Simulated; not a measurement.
Abridged output of a molecular run:

```
Functional definition: HF
1184 factors; integrals over basis functions are off by at most 1.2e-3 eV
mean field evaluation 1: about -21809.7638 eV, gradient 3.7e1 eV
mean field evaluation 2: about -21810.0228 eV, gradient 3.7e1 eV
mean field evaluation 4: about -21813.0242 eV, gradient 3.5e0 eV
mean field evaluation 8: about -21813.0853 eV, gradient 2.8e-1 eV
mean field -21813.08566167 eV, -801.6161126259 hartree, gradient 1.9e-6 eV, S^2 0.000000; 0 other end points of the search recorded, 0 dependent functions left out; unrestricted orbitals would lower it
12 core orbitals not correlated: weight in the atoms' cores, before any rotation towards them, 1.000 or more for the frozen orbitals, at most 0.000 for the correlated occupied ones
reference -21813.08566167 eV, -801.6161126259 hartree; 12, 12 occupied and 178, 178 virtual orbitals, 1184 factors
second order -18.82766325 eV of doubles, -0.00000000 eV of singles
cycle   1  -19.19333159 eV  change   -3.7e-1 eV  update   1.1e-1
cycle   2  -19.72644434 eV  change   -5.3e-1 eV  update   3.4e-2
cycle   3  -19.85867207 eV  change   -1.3e-1 eV  update   1.9e-2
cycle   4  -19.84493662 eV  change    1.4e-2 eV  update   5.3e-3
cycle   5  -19.84495346 eV  change   -1.7e-5 eV  update   2.6e-3
cycle   6  -19.84569209 eV  change   -7.4e-4 eV  update   7.6e-4
cycle   7  -19.84549706 eV  change    2.0e-4 eV  update   3.2e-4
cycle   8  -19.84546583 eV  change    3.1e-5 eV  update   1.2e-4
cycle   9  -19.84552798 eV  change   -6.2e-5 eV  update   4.3e-5
cycle  10  -19.84552275 eV  change    5.2e-6 eV  update   1.4e-5
perturbative correction -0.89081298 eV, -0.0327367731 hartree
Total energy: -21833.82199740 eV, -802.3781589082 hartree
```

Its atoms:

```xyz
8

O    -1.1905    0.8420   -0.9205
Si    0.3470    0.5885   -0.4298
C     0.3289   -0.8592    0.7781
S    -1.0623   -1.5920    1.1411
H    -1.8109    0.2217   -0.5125
H     0.9019    1.7767    0.2690
H     1.2348    0.2394   -1.5691
H     1.2511   -1.2171    1.2437
```

(1) Which basis set was used?
A. cc-pV(D+d)Z
B. def2-TZVPP
C. def2-SVPD
D. def2-TZVPPD

(2) Write the keys of the input that set method, charge and spin (a neutral closed shell needs none for the last two).

Answers

(1) B. It gives 202 functions.

(2) 
```yaml
correlation: {method: ccsd_t}
```

Wall times of runs on this molecule (8 atoms): CCSD(T)/def2-SVP single point, 3.6 s; CCSD(T)/def2-TZVPP single point, 85 s. They ran on 2 threads of Arm Neoverse V1. The hosts were shared, and the program was a development build.
